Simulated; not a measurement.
Program: an electronic-structure code. Geometries: PBE0-D4/def2-TZVP. ΔE: electronic, gas phase. CCSD(T)/CBS is the MP2 limit (def2-TZVPP, def2-QZVPP) plus CCSD(T) − MP2 in def2-TZVPP, frozen cores. This one scheme is used for every species. Functionals use def2-TZVPP. B3LYP here is the variant with VWN-RPA as its local correlation; programs differ in this. For Ge outer-core shells are correlated without core-valence functions, which leaves a few kJ/mol of doubt a bond. Scalar relativity is left out up to krypton.

Reaction (formal exchange of groups at a C–C bond): `C[CH]1[S][GeH2]1` + `B1C=C1` → `CB1C=C1` + `[CH2]1[S][GeH2]1`

```tsv
level	ΔE (kcal/mol)	difference from CCSD(T)/CBS
PBE-D4	-9.9	-1.0
r2SCAN-D4	-10.2	-1.3
PBE0-D4	-10.1	-1.2
B3LYP-D4	-9.5	-0.6
ωB97X-V	-9.5	-0.6
ωB97M-V	-9.9	-1.0
B2PLYP	-9.9	-1.0
r2SCAN	-10.3	-1.4
B3LYP	-10.6	-1.7
MP2/def2-TZVPP	-8.9	0.0
SCS-MP2/def2-TZVPP	-8.8	0.1
HF/def2-QZVPP	-10.2	-1.3
MP2/def2-QZVPP	-8.6	0.3
SCS-MP2/def2-QZVPP	-8.6	0.3
HF/CBS(def2)	-10.3	-1.4
CCSD/CBS(def2)	-9.2	-0.3
CCSD(T)/CBS	-8.9	0
```

Largest T1 diagnostic among the species: 0.012.

In def2-TZVPP, CCSD(T) changes the Hartree–Fock value by +0.8 kcal/mol (the triples alone add +0.3 kcal/mol) and MP2 changes it by +1.4 kcal/mol. The D4 term adds +1.1 kcal/mol with B3LYP and +0.6 kcal/mol with PBE0; it sums over pairs of atoms, weighted by their polarisabilities, and B3LYP, whose exchange is more repulsive, gets the larger term.

CCSD(T)/CBS has its own doubt, a few kJ/mol and more with outer-core shells, so smaller differences from it don't rank the levels.

Wall-clock times of runs on species here (6 to 10 atoms): PBE-D4/def2-TZVPP single point (4 runs), 0.9 to 3.2 s each on 2 to 4 threads; B97M-V/def2-TZVPP single point (3 runs), 2.9 to 7.5 s each on 2 threads; PBE0-D4/def2-TZVP relaxation (4 runs), 4.5 to 25 s each on 2 to 4 threads; CCSD(T)/def2-QZVPP single point, 4.5 min on 2 threads. They ran on various AMD EPYC, Arm Neoverse and Intel Xeon processors. The hosts were shared, and the program was a development build.
